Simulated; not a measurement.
The aim was a calculation of C3H7O3 (SMILES COC(=O)[OH+]C), charge +1, singlet, at a GFN2-xTB geometry with MP2/STO-3G.

The input:
Input:
```yaml
crystal:
  periodic: [false, false, false]
  atoms:
    - {symbol: C, position_ang: [2.43694489, 0.24599991, -0.30426020]}
    - {symbol: O, position_ang: [1.06787947, -0.08317539, -0.64892013]}
    - {symbol: C, position_ang: [0.16072946, 0.05039659, 0.22502077]}
    - {symbol: O, position_ang: [0.02269955, 0.43192784, 1.31309479]}
    - {symbol: O, position_ang: [-1.12461938, -0.52962628, -0.47798922]}
    - {symbol: C, position_ang: [-2.39987934, -0.12212054, 0.07904401]}
    - {symbol: H, position_ang: [2.48704734, 0.74439182, 0.66264644]}
    - {symbol: H, position_ang: [3.00498991, -0.68377977, -0.28605786]}
    - {symbol: H, position_ang: [2.81161543, 0.89415888, -1.09506298]}
    - {symbol: H, position_ang: [-1.09425565, -0.43677101, -1.45286690]}
    - {symbol: H, position_ang: [-2.29199082, -0.10407468, 1.16376236]}
    - {symbol: H, position_ang: [-2.69757343, 0.86286503, -0.27868014]}
    - {symbol: H, position_ang: [-3.13428009, -0.87545531, -0.20205209]}
basis:
  gaussian:
    orbitals_basis: STO-3G
total_charge: 1
magnetization: {spin_polarized: false}
correlation: {method: mp2}
```

The log (banner, timings and long lists left out):

```
Error: YAML parse error: error: line 19 column 5: unknown field `orbitals_basis`, expected one of orbitals, fitting, final_grid, nuclear_model, ghost_atoms, point_charges, symmetry_tolerance_ang, pivot_positions_ang, initial_orbitals, maximum_overlap, occupation
  --> <input>:19:5
   |
17 | basis:
18 |   gaussian:
19 |     orbitals_basis: STO-3G
   |     ^ unknown field `orbitals_basis`, expected one of orbitals, fitting, final_grid, nuclear_model, ghost_atoms, point_charges, symmetry_tolerance_ang, pivot_positions_ang, initial_orbitals, maximum_overlap, occupation
20 | total_charge: 1
21 | magnetization: {spin_polarized: false}
   |
```

Problem. What went wrong, and how is it mended?

Solution. A key is misspelt. The program stops before any SCF cycle: `Error: YAML parse error: error: line 19 column 5: unknown field 'orbitals_basis', expected one of orbitals, fitting, final_grid, nuclear_model, ghost_atoms, point_charges, symmetry_tolerance_ang, pivot_positions_ang, initial_orbitals, maximum_overlap, occupati`. Mend: orbitals.
```diff
   gaussian:
-    orbitals_basis: STO-3G
+    orbitals: STO-3G
 total_charge: 1
```
The mended run converges to -337.92073 Eh.
